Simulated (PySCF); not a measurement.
PBE0-D3(BJ)/def2-SVP geometry optimisation, IEF-PCM water with PySCF 2.14 and geomeTRIC: [Cu(NCS)4]2-, charge -2, multiplicity 2. Start (model start, shaken):

```
13

Cu    0.0000    0.0045   -0.0041
N     1.2619    1.2685    0.8261
C     2.0260    2.0452    1.3281
S     3.0604    3.0770    2.0297
N    -1.2737   -1.2893    0.8406
C    -2.0147   -2.0453    1.3286
S    -3.0982   -3.0890    1.9967
N    -1.2788    1.2563   -0.8369
C    -2.0227    2.0223   -1.3732
S    -3.0778    3.0690   -2.0226
N     1.2524   -1.2825   -0.8557
C     2.0130   -2.0092   -1.3476
S     3.0692   -3.0564   -2.0331
```

```
step  E − E(start) / kcal mol⁻¹  largest force / Eh bohr⁻¹
   0                       0.00                    0.03151
   1                      -2.61                    0.00651
   2                      -3.20                    0.00326
   3                      -3.79                    0.00775
   4                      -4.35                    0.00759
   5                      -4.88                    0.00333
   6                      -5.00                    0.00221
   7                      -5.03                    0.00097
   8                      -5.04                    0.00029
```

The optimisation met its thresholds. End point:

```
13

Cu   -0.0115   -0.0093   -0.0045
N     1.3405    1.3506    0.4290
C     2.1681    2.1887    0.4757
S     3.3068    3.3411    0.5593
N    -1.3622   -1.3680    0.4312
C    -2.1929   -2.2027    0.4809
S    -3.3360   -3.3505    0.5681
N    -1.3691    1.3435   -0.4380
C    -2.1938    2.1834   -0.4990
S    -3.3287    3.3383   -0.5995
N     1.3481   -1.3584   -0.4426
C     2.1929   -2.1785   -0.4960
S     3.3547   -3.3071   -0.5881
```

Metal–donor distances, start → end: N2 1.970 → 1.966 Å, N5 2.002 → 1.965 Å, N8 1.974 → 1.965 Å, N11 1.987 → 1.965 Å.

No frequencies were computed, so the end point may be a saddle point.

The job took 16 min on one thread of Intel Xeon Platinum 8375C @ 2.90GHz (shared host), with 215 basis functions and a peak of 1.5 GiB, launched as `OMP_NUM_THREADS=1 python lf_run.py task.json out`.
